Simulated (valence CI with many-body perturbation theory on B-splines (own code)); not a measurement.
**E1 transitions of Fr LXXXIII**

Calculated by relativistic CI+MBPT: three valence electrons over a frozen Dirac-Fock core [He], a basis of 11 s, 11 p, 9 d, 7 f, 5 g, 2 h, 1 i functions for each j, with the one-electron correlation potential Σ1, the two-electron term Σ2, the three-electron term Σ3, Breit, model QED; selected CI, second order for the rest (own B-spline code, finite nucleus).

The last digits are not significant, and no measured levels were compared; by estimate large intervals hold to a few tenths of a per cent, small ones and those within an open d or f shell to about a per cent.

Lines 201 to 250 of 295 in falling wavelength, among levels below 20894 eV, chosen from the strongest by gf and those to the six lowest levels. Wavelengths and rates use the calculated energies. Electric multipoles are in the length gauge, E1 and E2 with the static RPA response of the core. Weak lines are less certain than strong ones. Lines between different terms over intervals too small for the method are left out, as are lines whose strength nearly cancels. The highest levels of a list are the least certain.

Levels are named by their leading jj configuration (3d3/2^4 stands for four electrons in 3d with j = 3/2), which in mixed levels can hold well under half, so a name can repeat and another be missing. Letters in brackets count levels of one name in rising energy.

```csv
λ vac (Å),Upper,Lower,A (s⁻¹),S (a.u.) with core polarisation,S without
0.8512,(2p1/2^2 3d5/2) J=5/2,(2s^2 2p3/2) J=3/2,1.16e+12,2.13e-06,2.13e-06
0.8032,(2s^2 3p1/2) J=1/2,(2s 2p1/2^2) J=1/2,5.91e+12,3.02e-06,3.03e-06
0.7966,(2s 2p1/2 3s) J=1/2 [a],(2s 2p1/2^2) J=1/2,6.29e+13,3.14e-05,3.13e-05
0.7959,(2s 2p3/2 3s) J=3/2 [a],(2s 2p1/2 2p3/2) J=1/2,9.95e+12,9.90e-06,9.88e-06
0.7950,(2s 2p1/2 3s) J=3/2,(2s 2p1/2^2) J=1/2,1.23e+14,1.22e-04,1.22e-04
0.7929,(2s 2p3/2 3s) J=5/2,(2s 2p1/2 2p3/2) J=5/2,8.97e+13,1.32e-04,1.32e-04
0.7929,(2s 2p1/2 3s) J=1/2 [b],(2s 2p1/2^2) J=1/2,3.15e+13,1.55e-05,1.55e-05
0.7915,(2s 2p3/2 3s) J=1/2,(2s 2p1/2 2p3/2) J=1/2,2.30e+13,1.13e-05,1.12e-05
0.7911,(2s 2p3/2 3s) J=3/2 [a],(2s 2p1/2 2p3/2) J=5/2,9.18e+13,8.98e-05,8.95e-05
0.7910,(2s 2p3/2 3s) J=3/2 [b],(2s 2p1/2 2p3/2) J=1/2,5.01e+13,4.89e-05,4.88e-05
0.7907,(2s 2p3/2 3s) J=5/2,(2s 2p1/2 2p3/2) J=3/2 [a],7.92e+13,1.16e-04,1.16e-04
0.7905,(2s^2 3s) J=1/2,(2s^2 2p1/2) J=1/2,1.33e+14,6.46e-05,6.44e-05
0.7889,(2s 2p3/2 3s) J=3/2 [a],(2s 2p1/2 2p3/2) J=3/2 [a],2.37e+13,2.30e-05,2.29e-05
0.7745,(2p1/2 2p3/2 3p1/2) J=1/2,(2s 2p1/2 2p3/2) J=1/2,1.75e+14,8.04e-05,8.04e-05
0.7742,(2p1/2 2p3/2 3p1/2) J=3/2 [a],(2s 2p1/2 2p3/2) J=1/2,5.00e+14,4.58e-04,4.58e-04
0.7737,(2p1/2 2p3/2 3p1/2) J=5/2,(2s 2p1/2 2p3/2) J=3/2 [b],7.49e+14,1.03e-03,1.03e-03
0.7736,(2s 2p1/2 3p1/2) J=1/2 [a],(2s^2 2p1/2) J=1/2,4.23e+14,1.94e-04,1.93e-04
0.7721,(2s 2p1/2 3p1/2) J=3/2,(2s^2 2p1/2) J=1/2,1.06e+15,9.63e-04,9.62e-04
0.7717,(2s 2p3/2 3p1/2) J=5/2,(2s^2 2p3/2) J=3/2,9.82e+14,1.34e-03,1.34e-03
0.7716,(2s 2p3/2 3p1/2) J=3/2 [a],(2s^2 2p3/2) J=3/2,3.79e+14,3.44e-04,3.44e-04
0.7709,(2p1/2^2 3p1/2) J=1/2,(2s 2p1/2^2) J=1/2,1.69e+15,7.65e-04,7.64e-04
0.7705,(2p1/2 2p3/2 3p1/2) J=3/2 [b],(2s 2p1/2 2p3/2) J=1/2,1.83e+14,1.65e-04,1.65e-04
0.7697,(2p1/2 2p3/2 3p1/2) J=3/2 [a],(2s 2p1/2 2p3/2) J=5/2,3.46e+14,3.12e-04,3.12e-04
0.7691,(2p1/2 2p3/2 3p1/2) J=5/2,(2s 2p1/2 2p3/2) J=5/2,7.37e+14,9.92e-04,9.92e-04
0.7691,(2s 2p1/2 3p1/2) J=1/2 [b],(2s^2 2p1/2) J=1/2,5.86e+14,2.63e-04,2.63e-04
0.7679,(2p1/2 2p3/2 3p1/2) J=1/2,(2s 2p1/2 2p3/2) J=3/2 [a],1.27e+15,5.66e-04,5.66e-04
0.7676,(2p1/2 2p3/2 3p1/2) J=3/2 [a],(2s 2p1/2 2p3/2) J=3/2 [a],7.60e+14,6.78e-04,6.78e-04
0.7671,(2p1/2 2p3/2 3p1/2) J=5/2,(2s 2p1/2 2p3/2) J=3/2 [a],1.19e+14,1.59e-04,1.59e-04
0.7664,(2s 2p3/2 3p1/2) J=1/2,(2s^2 2p3/2) J=3/2,9.70e+14,4.31e-04,4.31e-04
0.7663,(2s 2p3/2 3p1/2) J=3/2 [b],(2s^2 2p3/2) J=3/2,6.13e+14,5.45e-04,5.44e-04
0.7660,(2p1/2 2p3/2 3p1/2) J=3/2 [b],(2s 2p1/2 2p3/2) J=5/2,8.74e+14,7.76e-04,7.75e-04
0.7640,(2p1/2 2p3/2 3p1/2) J=3/2 [b],(2s 2p1/2 2p3/2) J=3/2 [a],8.00e+13,7.04e-05,7.04e-05
0.7580,(2s^2 3p3/2) J=3/2,(2s 2p1/2^2) J=1/2,1.26e+13,1.08e-05,1.08e-05
0.7455,(2p1/2 2p3/2 3d3/2) J=3/2 [a],(2p1/2^2 2p3/2) J=3/2,5.52e+14,4.52e-04,4.52e-04
0.7444,(2s 2p1/2 3d3/2) J=3/2 [a],(2s 2p1/2^2) J=1/2,4.43e+14,3.61e-04,3.61e-04
0.7443,(2s 2p3/2 3d3/2) J=3/2 [a],(2s 2p1/2 2p3/2) J=1/2,7.53e+12,6.12e-06,6.13e-06
0.7439,(2p1/2 2p3/2 3d3/2) J=5/2 [b],(2p1/2^2 2p3/2) J=3/2,3.93e+15,4.79e-03,4.79e-03
0.7436,(2p1/2 2p3/2 3d3/2) J=3/2 [b],(2p1/2^2 2p3/2) J=3/2,3.52e+15,2.85e-03,2.86e-03
0.7430,(2p1/2 2p3/2 3d3/2) J=1/2 [b],(2p1/2^2 2p3/2) J=3/2,3.95e+15,1.60e-03,1.60e-03
0.7419,(2s 2p1/2 3d3/2) J=3/2 [b],(2s 2p1/2^2) J=1/2,3.75e+15,3.02e-03,3.02e-03
0.7417,(2s 2p1/2 3d3/2) J=1/2,(2s 2p1/2^2) J=1/2,3.98e+15,1.60e-03,1.60e-03
0.7404,(2s 2p3/2 3d3/2) J=5/2 [a],(2s 2p1/2 2p3/2) J=5/2,1.65e+15,1.98e-03,1.98e-03
0.7401,(2s 2p3/2 3d3/2) J=3/2 [a],(2s 2p1/2 2p3/2) J=5/2,6.07e+14,4.86e-04,4.86e-04
0.7400,(2s 2p3/2 3d3/2) J=7/2,(2s 2p1/2 2p3/2) J=5/2,3.14e+15,5.03e-03,5.03e-03
0.7396,(2s 2p3/2 3d3/2) J=3/2 [b],(2s 2p1/2 2p3/2) J=3/2 [b],1.45e+15,1.15e-03,1.16e-03
0.7396,(2s 2p3/2 3d3/2) J=3/2 [b],(2s 2p1/2 2p3/2) J=1/2,1.73e+15,1.38e-03,1.38e-03
0.7394,(2s 2p3/2 3d3/2) J=5/2 [b],(2s 2p1/2 2p3/2) J=3/2 [b],3.06e+15,3.67e-03,3.67e-03
0.7388,(2s 2p3/2 3d3/2) J=1/2 [b],(2s 2p1/2 2p3/2) J=1/2,2.84e+15,1.13e-03,1.13e-03
0.7385,(2s 2p3/2 3d3/2) J=5/2 [a],(2s 2p1/2 2p3/2) J=3/2 [a],1.46e+15,1.74e-03,1.74e-03
0.7384,(2s^2 3d3/2) J=3/2,(2s^2 2p1/2) J=1/2,3.16e+15,2.51e-03,2.51e-03
```

Cost: the run behind this took 78 s (wall time) on one thread of Intel Xeon 6975P-C (Granite Rapids). The host was shared, so the time is rough.
